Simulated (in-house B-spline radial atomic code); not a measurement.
Removing one electron from the actinium ion Ac⁷¹⁺

Closed shell [Ne] 3s2 3p6. Computed with a B-spline radial code for spherical atoms: Koopmans values of Dirac-Hartree-Fock plus a diagonal self-energy, in second order or with its direct term screened (direct RPA, with the hole-particle interaction, or full time-dependent Hartree-Fock), linearised in energy; no-pair Dirac-Coulomb Hamiltonian, finite nucleus. Shifts add to the Koopmans value (the ΔSCF shift is orbital relaxation alone); the final value takes TDHF screening with Breit and QED.

Command:
```bash
python run_mb.py task.json out
```
Settings (nuclear radius in fm, box in bohr, cutoff in hartree):
```
basis_form          2
Z                   89
core_configuration  [Ne] 3s2 3p6
rms_radius          5.66974
mass_number         227
speed_of_light      137.036
box_radius          1.994
lmax                7
intervals           55
virtual_cutoff      31684.0
```

Time taken, with all properties: 6.8 s on 1 thread of Arm Neoverse V1, with other jobs on the host.

Energies in eV:

```json
{"subshell": "3p3/2", "Koopmans": "8986.27", "ΔSCF shift": "-1.093", "second order": "?", "direct RPA": "?", "hole-particle": "?", "TDHF": "?", "Breit + QED": "?", "final": "?"}
```

(1) What does the self-energy do to 3p3/2?

Results:

(1) It shifts the removal energy by 2.083 eV in second order, 1.630 with direct RPA, 1.863 with the hole-particle term and 1.953 with TDHF screening (quasi-particle weight 0.997); Breit and QED add -12.494 eV. The final value is 8975.73 eV, against 8970 ± 60 eV (NIST, tabulated theory).
